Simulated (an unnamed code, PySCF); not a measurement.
The PySCF input:
```python
from pyscf import gto, scf, cc

mol = gto.Mole()
mol.atom = '''
    Al    1.266300   -0.061900   -0.022200
    Al   -1.271500    0.060800    0.027000
    H    -0.057300    1.227500    0.023900
    O     2.015800   -0.002900    1.430800
    H     2.377700    0.039300    2.300900
    O     1.953600    0.017400   -1.505100
    H     2.259000    0.035900   -2.398000
    H     0.053000   -1.223800   -0.006600
    O    -1.977700   -0.035400    1.499800
    H    -2.267600   -0.076500    2.397300
    O    -2.010000    0.016000   -1.432300
    H    -2.341300    0.003600   -2.315500
'''
mol.basis = 'sto-3g'
mol.charge = 0
mol.spin = 0
mol.verbose = 3
mol.build()

mf = scf.RHF(mol)
mf.kernel()

mycc = cc.CCSD(mf, frozen=14)
mycc.kernel()
et = mycc.ccsd_t()
print('E(CCSD(T)) = %.10f' % (mycc.e_tot + et))
```

Task: Write the same job for the unnamed code.

Result: Several could match; the one computed here: 
Unnamed-code input:
```yaml
crystal:
  periodic: [false, false, false]
  atoms:
    - {symbol: Al, position_ang: [1.26630000, -0.06190000, -0.02220000]}
    - {symbol: Al, position_ang: [-1.27150000, 0.06080000, 0.02700000]}
    - {symbol: H, position_ang: [-0.05730000, 1.22750000, 0.02390000]}
    - {symbol: O, position_ang: [2.01580000, -0.00290000, 1.43080000]}
    - {symbol: H, position_ang: [2.37770000, 0.03930000, 2.30090000]}
    - {symbol: O, position_ang: [1.95360000, 0.01740000, -1.50510000]}
    - {symbol: H, position_ang: [2.25900000, 0.03590000, -2.39800000]}
    - {symbol: H, position_ang: [0.05300000, -1.22380000, -0.00660000]}
    - {symbol: O, position_ang: [-1.97770000, -0.03540000, 1.49980000]}
    - {symbol: H, position_ang: [-2.26760000, -0.07650000, 2.39730000]}
    - {symbol: O, position_ang: [-2.01000000, 0.01600000, -1.43230000]}
    - {symbol: H, position_ang: [-2.34130000, 0.00360000, -2.31550000]}
basis:
  gaussian:
    orbitals: STO-3G
magnetization: {spin_polarized: false}
correlation: {method: ccsd_t, electrons: outside_noble_gas}
accuracy: high
```

Both were run: PySCF gave -777.098554 Eh and the unnamed code -777.098554 Eh, 0.000 mEh apart.
